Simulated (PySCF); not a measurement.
# Correlation energy of Ba (barium, neutral)

[Xe] 5d1 6s1, high-spin 3D determinant (an excited configuration). Calculation: PySCF 2.14, in x2c-TZVPPall (11s7p6d2f1g, 85 functions); the spin-free X2C one-electron Hamiltonian (Gaussian nucleus). Frozen: [Kr] 4d10; 10 electrons correlated.

```
  level  correlation energy (mhartree)
   CCSD                        -197.83
    (T)                          -5.96
CCSD(T)                        -203.79
```

Diagnostics: T1 = 0.016, D1 = 0.0661, largest double amplitude 0.040.

**Question.** Is a single reference adequate?

**Answer.** Yes, within this model without spin-orbit coupling: T1 lies below 0.03 and no double amplitude reaches 0.07.

This basis was not built for core-valence correlation, so the inner-shell part is incomplete.
